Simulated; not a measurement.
Mulliken charges of CH₂NOSb (`O=[C]1[NH][SbH]1`) from ωB97M-V/def2-TZVPP (PBE0-D4/def2-TZVP geometry).

```csv
atom,x (Å),y (Å),z (Å),charge (e)
O1,-0.689,-1.691,-0.867,-0.258
C2,-0.106,-0.733,-0.484,0.158
N3,0.725,-0.274,0.402,-0.279
Sb4,0.277,1.494,-0.653,0.318
H5,0.971,-0.698,1.289,0.134
H6,-1.136,1.838,0.267,-0.073
```

Problem. By hand: the dipole of these point charges (1 e Å = 4.8032 D).

Solution. Σ q r = (0.260, 0.644, -0.019) e Å, of length 0.695 e Å = 3.34 D.

Problem. How does the dipole of the full density compare? (Estimate.)

Solution. The program gave: (0.289, 0.446, 0.288) e Å, 2.90 D; the point charges give 1.15 times that, at 32° from its direction.

Point charges leave out the atoms' own dipoles, such as those of lone pairs, and Mulliken's split depends on the basis, so the two needn't agree.

Wall times of runs on this molecule (6 atoms): PBE0-D4/def2-TZVPP single point, 2.8 s; PBE0-D4/def2-TZVP vibrational analysis, 89 s. They ran on 2 threads of Arm Neoverse V1. The hosts were shared, and the program was a development build.
